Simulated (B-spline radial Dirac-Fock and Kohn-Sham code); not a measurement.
Core and valence levels of Bh¹⁰¹⁺

System: Bh¹⁰¹⁺, configuration [He] 2s2 2p2 (predicted ground configuration); nuclear rms radius 5.9733 fm (A = 270).

Model: Dirac-Fock (average of configuration) total-energy differences with a finite nucleus, the Breit interaction including its frequency dependence, and self-energy and vacuum-polarisation corrections. Program: a radial finite-basis atomic code. The model has no electron correlation. Energies are counted from the vacuum level.

All terms are in eV, carry their sign (relaxation lowers the binding energy) and add up to the binding energy; ⟨r⟩ is the mean radius of the orbital in the initial state.

```csv
subshell,−ε (Koopmans),relaxation,Gaunt,retardation,QED,binding energy,⟨r⟩ (bohr)
K,184987.1,-17.67,-708.37,30.27,-450.82,183840.5,0.011
L1,46901.8,-1.70,-94.05,7.67,-88.35,46725.4,0.043
"L2,3",40460.0,-1.65,-100.92,23.59,-16.12,40364.9,0.045
```

For the deepest level, K (1s), the Breit terms make up -0.369 % of the binding energy, QED -0.245 % and orbital relaxation -0.010 %.

Going to the tabulated ground configuration of the next ion removes an electron from L2,3 (2p), computed at 40364.9 eV. NIST lists 46100 ± 500 eV as the ionisation energy of this species (theoretical), +5735.09 eV from the computed value. Where a p, d or f shell is open in either ion the computed value averages over both j values and all terms, while the table refers to the lowest levels; that difference holds spin-orbit splitting (largest in heavy or highly charged ions), term energies where several electrons share open shells, and correlation, and it can reach 10 % or more.
